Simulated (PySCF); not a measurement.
Molecule: SMILES CCC(CN)CN, C5H14N2.

Geometry (Å), atoms numbered from 1 in this order:
```xyz
21

C    -2.316   -0.388   -0.367
C    -0.865   -0.830   -0.514
C     0.035   -0.383    0.642
C     0.079    1.141    0.835
N     0.560    1.849   -0.345
C     1.445   -0.964    0.464
N     1.996   -0.621   -0.835
H    -2.715   -0.702    0.596
H    -2.924   -0.835   -1.150
H    -2.417    0.692   -0.441
H    -0.831   -1.921   -0.554
H    -0.447   -0.466   -1.452
H    -0.370   -0.794    1.575
H     0.776    1.364    1.650
H    -0.918    1.483    1.158
H    -0.095    1.728   -1.111
H     0.627    2.843   -0.150
H     2.070   -0.617    1.306
H     1.391   -2.057    0.524
H     1.938    0.389   -0.951
H     2.972   -0.893   -0.881
```

Frames of a GFN2-xTB Langevin trajectory at 400 K; GIAO PBE0/pcSseg-1 shieldings in PySCF, gas phase, non-relativistic; equivalent atoms averaged within each frame.

Chemical shifts δ = σref − σ; ¹³C (186.93 ppm) and ¹H (31.72 ppm) against TMS; NH3 for ¹⁵N (267.73 ppm), all at this level. The references are static minima.

Question: How do the shifts (ppm) fluctuate along the trajectory?

Answer: 
| time (fs) | C4/C6 | C3 | C2 | C1 | N5/N7 | H14/H18 | H15/H19 | H16/H17/H20/H21 | H8/H9/H10 | H11/H12 |
| --- | --- | --- | --- | --- | --- | --- | --- | --- | --- | --- |
| 250 | 54.4 | 44.9 | 22.0 | 19.1 | 41.6 | 3.49 | 2.91 | 1.96 | 1.68 | 1.34 |
| 425 | 56.0 | 41.6 | 25.2 | 12.0 | 45.7 | 3.60 | 4.00 | 1.99 | 0.98 | 1.97 |
| 625 | 57.5 | 43.3 | 24.8 | 13.7 | 45.5 | 4.59 | 3.98 | 2.97 | 1.19 | 3.17 |
| 800 | 58.7 | 47.8 | 29.4 | 15.1 | 38.5 | 3.16 | 4.07 | 1.10 | 1.66 | 2.69 |
| 1000 | 57.9 | 59.8 | 23.7 | 11.1 | 43.7 | 3.63 | 4.14 | 1.44 | 1.10 | 1.83 |
| mean of frames | 56.9 | 47.5 | 25.0 | 14.2 | 43.0 | 3.70 | 3.82 | 1.89 | 1.32 | 2.20 |
| standard deviation | 1.7 | 7.3 | 2.7 | 3.1 | 3.0 | 0.53 | 0.51 | 0.71 | 0.33 | 0.73 |

5 frames give an uncertainty of the mean of about the standard deviation over 2.2 at best, since frames this close in time may not be independent; classical motion lacks zero-point vibration, and the reference would need the same averaging.

Time and hardware: 5 timed runs behind this (PBE0/pcSseg-1 NMR shielding; inputs of 21 atoms) needed 20 to 21 s of wall time each (median 20 s), on one thread of Arm Neoverse V2. The hosts were shared, so the times are rough.
